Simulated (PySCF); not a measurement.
## Exercise with solution: oscillator strength and radiative lifetime

In(H)2(OH)(OH2) (H5InO2), SMILES O.[InH2][OH] (of its parts, which are bonded in the computed structure), neutral, multiplicity 1.

Coordinates come from a B3LYP-D3(BJ)/def2-SVP optimisation. The def2 effective core potentials stand for the cores of In; spin–orbit coupling is left out.

TDA-ωB97X/def2-SVPD run with PySCF puts the first singlet state with f over 0.02 at 6.87 eV (vertical), with the transition dipole (0.052, -0.077, -0.384) in atomic units.

Q: Find the oscillator strength, the wavelength and the radiative lifetime that this transition would have in vacuum if emission retraced absorption.

A: 
|μ|² = 0.1561 au, so |μ| = 1.00 D. ΔE = 6.87/27.211 = 0.2525 hartree. f = (2/3) ΔE |μ|² = 0.026 (the program prints 0.026).
λ = 1239.84/6.87 = 180 nm; ν = 55410 cm⁻¹.
Einstein's coefficient A = 0.6670 ν² f s⁻¹ (ν in cm⁻¹) = 5.4e7 s⁻¹, so τ = 1/A = 19 ns. This state is S2; the lower singlet has f = 0.010. The figure is the radiative limit of this one transition; relaxation, internal conversion, crossing to triplets and a medium change what is measured.
